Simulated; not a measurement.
Coupled-cluster diagnostics for the cluster Nb₂O₂⁺.

Geometry of the doublet (r2SCAN-D4/def2-TZVP):

Cartesian coordinates in Å:
```
Nb 0.6597 1.0312 -0.9128
Nb 0.1599 0.2797 1.4922
O -0.6960 -1.0857 1.0875
O -0.1236 -0.2252 -1.6668
```

In the def2 sets Nb takes a core potential; there is no spin–orbit coupling. Correlated methods freeze 2 core orbitals; core or outer-core shells of Nb are correlated, in sets that lack core-valence functions. The structure comes from a short search, and lower isomers may exist.

Geometry of the charge 1 quartet (r2SCAN-D4/def2-TZVP):

Cartesian coordinates in Å:
```
Nb 0.5347 1.4541 -0.6004
Nb 1.0384 -0.9860 0.8427
O -0.5140 -1.5542 0.6597
O -1.0591 1.0862 -0.9020
```

Estimate the CCSD(T) correlation energy, the shares of MP2 and (T), T1 and the reference's ⟨S²⟩ for: charge 1, doublet, own geometry in def2-TZVP; charge 1, quartet, own geometry in def2-TZVP; and the rough time on 4 threads of Arm Neoverse V2 on a shared host.


| state | basis | correlation (eV) | MP2 share (%) | (T) share (%) | T1 | ⟨S²⟩ (pure) | wall time | remarks |
| --- | --- | --- | --- | --- | --- | --- | --- | --- |
| charge 1, doublet, own geometry | def2-TZVP | -33.225 | 96.3 | 6.5 | 0.087 | 2.46 (0.75) | 3.7 min | large T1, spin-contaminated |
| charge 1, quartet, own geometry | def2-TZVP | -31.975 | 97.4 | 6.1 | 0.110 | 4.75 (3.75) | 4.4 min | flagged by the program, large T1, spin-contaminated |
Customary marks for T1 are 0.02 (closed shells), 0.045 (open shells) and about 0.05 (3d metals). T1 exceeds 0.02 in 2 of 2 rows and 0.045 in 2; the higher it lies, the less the single-reference result can be trusted.
